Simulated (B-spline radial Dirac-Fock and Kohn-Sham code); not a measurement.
# X-ray lines that fill the L1 vacancy in Bh²⁺

System: the Bh²⁺ ion, 1s2 2s2 2p6 3s2 3p6 3d10 4s2 4p6 4d10 4f14 5s2 5p6 5d10 5f14 6s2 6p6 6d4 7s1 (predicted ground configuration).

Method: one-electron (LDA, Dirac) transition rates at Dirac-Fock energies. Computed with a radial B-spline solver.

```csv
line,multipole,energy (eV),width (meV),share (%)
L1-L3,E1,9327.8,729,13.2
L1-M2,E1,25254.0,2060,37.4
L1-M3,E1,27249.5,1050,18.9
L1-M4,E2,27984.5,131,2.37
L1-M5,E2,28341.4,192,3.47
L1-N2,E1,31470.4,578,10.5
L1-N3,E1,32032.4,377,6.82
L1-N4,E2,32388.2,25.3,0.458
L1-N5,E2,32483.3,40.9,0.741
L1-N6,E3,32952.4,0.710,0.0129
L1-N7,E3,32979.1,0.843,0.0153
L1-O2,E1,33246.7,162,2.94
L1-O3,E1,33398.5,109,1.98
L1-O4,E2,33546.1,5.62,0.102
L1-O5,E2,33568.5,9.20,0.166
L1-P2,E1,33711.6,32.3,0.584
L1-P3,E1,33740.6,19.5,0.353
```

The listed lines hold 100.0 % of the radiative rate. The radiative width is 5.52 eV in the length form and 5.58 eV in the velocity form; the two differ because the transition energies are not eigenvalue differences of the potential that gave the orbitals.
